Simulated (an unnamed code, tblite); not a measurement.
Cost and result up the ladder for In(SeMe2)Cl3 (C₂H₆Cl₃InSe) (13 atoms). Total charge 0; singlet. Geometry: B3LYP-D4/def2-SVP.

Cartesian coordinates in Å:
```
In 1.3547 -1.0102 1.3089
Se 0.1959 -0.4044 -1.1324
C 0.3577 1.5447 -0.9598
C -1.6392 -0.6128 -0.4633
H 0.1004 1.8320 0.0681
H -0.3012 2.0225 -1.6957
H 1.4072 1.7896 -1.1709
H -1.7312 -0.0735 0.4882
H -2.3409 -0.2345 -1.2173
H -1.7858 -1.6891 -0.3018
Cl 3.6380 -0.5241 0.9439
Cl 0.6111 -3.2452 1.5513
Cl 0.1335 0.6051 2.5808
```

The unnamed code on 2 threads of AMD EPYC 7R13 on a shared host and a share (18 GiB) of an NVIDIA H100 80GB HBM3; xTB runs through tblite on one thread. Times are rough, summed over both states, and most runs start from the orbitals of an earlier one. PBE0-D4/def2-TZVP serves as the yardstick here, not as an exact answer. The other state is a doublet.

In the def2 sets In takes a core potential; there is no spin–orbit coupling. The xTB rows come from tblite. HOMO above LUMO, or a gap near zero within one spin, warns that the state may not be the lowest or that an electron is smeared out.

Raw xTB energies of ions are shifted by several eV.

```
                          level  functions  wall time  vertical IE (eV)  difference from PBE0-D4/def2-TZVP (eV)                                     remarks
                       GFN2-xTB         59          –             13.47                                    3.57                                           –
                       GFN1-xTB         65          –             14.26                                    4.35                                           –
              PBE0-D4/def2-TZVP        307       19 s              9.91                                    0.00                                           –
               PBE-D4/def2-TZVP        307       21 s              9.40                                   -0.50  gap within one spin near zero (+1 doublet)
BLYP-D4/def2-TZVP (with forces)        307       21 s              9.27                                   -0.63  gap within one spin near zero (+1 doublet)
```

Wall-clock times with 13 atoms in the input: PBE0-D4/def2-TZVP single point in the unnamed code (2 runs), 9 to 10 s each on one NVIDIA H100 GPU, with 2 threads; PBE-D4/def2-TZVP single point in the unnamed code (2 runs), 7 to 14 s each on one NVIDIA H100 GPU, with 2 threads; BLYP-D4/def2-TZVP single point in the unnamed code (2 runs), 5.5 to 16 s each on one NVIDIA H100 GPU, with 2 threads. They ran on 2 threads of AMD EPYC 7R13, plus one NVIDIA H100 GPU. The machines and some GPUs were shared, and the unnamed code was a development build.
